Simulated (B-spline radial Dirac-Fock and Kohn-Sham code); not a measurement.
Magnetic form factor of the 5f shell of Es⁹⁺

System: the Es⁹⁺ ion in the configuration [Rn] 5f4.

Input file task.json (cfg lists n, l and occupation; rrms is the nuclear radius in fm):

```json
{"items": [{
  "Z": 99,
  "q": 9,
  "cfg": [[1, 0, 2], [2, 0, 2], [2, 1, 6], [3, 0, 2], [3, 1, 6], [3, 2, 10], [4, 0, 2], [4, 1, 6], [4, 2, 10], [4, 3, 14], [5, 0, 2], [5, 1, 6], [5, 2, 10], [5, 3, 4], [6, 0, 2], [6, 1, 6]],
  "A": 252,
  "rrms": 5.8505,
  "do": ["scatter"],
  "s": [0.0, 0.09, 0.11, 0.13, 0.15, 0.18, 0.21, 0.24, 0.29, 0.34, 0.4, 0.47, 0.55, 0.65, 0.76, 0.9, 1.06, 1.24, 1.46, 1.72, 2.03, 2.39, 2.81],
  "pz": [0, 0.1, 0.2, 0.3, 0.4, 0.5, 0.6, 0.8, 1.0, 1.2, 1.4, 1.6, 1.8, 2.0, 2.5, 3.0, 4.0, 5.0, 7.0, 10.0, 15.0, 20.0, 30.0, 40.0, 60.0, 100.0],
  "hv_scatter": [1000, 5000, 8047.8, 20000, 30000, 50000, 100000, 500000]
}]}
```

Run with: `python xray_run.py task.json out`

These are calculated numbers from a radial B-spline solver; the model is relativistic Hartree-Fock (Dirac-Fock) wave functions, averaged over the configuration. ⟨j_K⟩ is the integral of the 5f radial density with the spherical Bessel function j_K(4πsr), s = sin θ/λ.

Hund's rules give S = 2, L = 6, J = 4 for 5f4, so g = 0.600, and the dipole approximation is F = ⟨j0⟩ + C₂⟨j2⟩ with C₂ = (2 − g)/g = 2.333.

```csv
s (Å⁻¹),⟨j0⟩,⟨j2⟩,⟨j4⟩,⟨j6⟩,F (dipole)
0,1.0000,0.0000,0.0000,0.0000,1.0000
0.09,0.9437,0.0223,0.0002,0.0000,0.9956
0.11,0.9170,0.0326,0.0004,0.0000,0.9931
0.13,0.8860,0.0445,0.0008,0.0000,0.9898
0.15,0.8510,0.0577,0.0014,0.0000,0.9855
0.18,0.7923,0.0792,0.0028,0.0001,0.9770
0.21,0.7278,0.1019,0.0050,0.0002,0.9657
0.24,0.6595,0.1249,0.0080,0.0003,0.9510
0.29,0.5422,0.1612,0.0151,0.0009,0.9183
0.34,0.4272,0.1918,0.0250,0.0020,0.8748
0.4,0.3011,0.2177,0.0399,0.0044,0.8091
0.47,0.1790,0.2307,0.0598,0.0091,0.7173
0.55,0.0775,0.2241,0.0826,0.0170,0.6004
0.65,0.0040,0.1922,0.1057,0.0300,0.4525
0.76,-0.0255,0.1426,0.1194,0.0460,0.3072
0.9,-0.0198,0.0803,0.1177,0.0638,0.1677
1.06,0.0053,0.0291,0.0973,0.0751,0.0732
1.24,0.0277,0.0006,0.0655,0.0748,0.0292
1.46,0.0360,-0.0056,0.0312,0.0614,0.0229
```

Radial moments of the shell: ⟨r²⟩ = 0.9696, ⟨r⁴⟩ = 1.504, ⟨r⁶⟩ = 3.468 in powers of bohr.
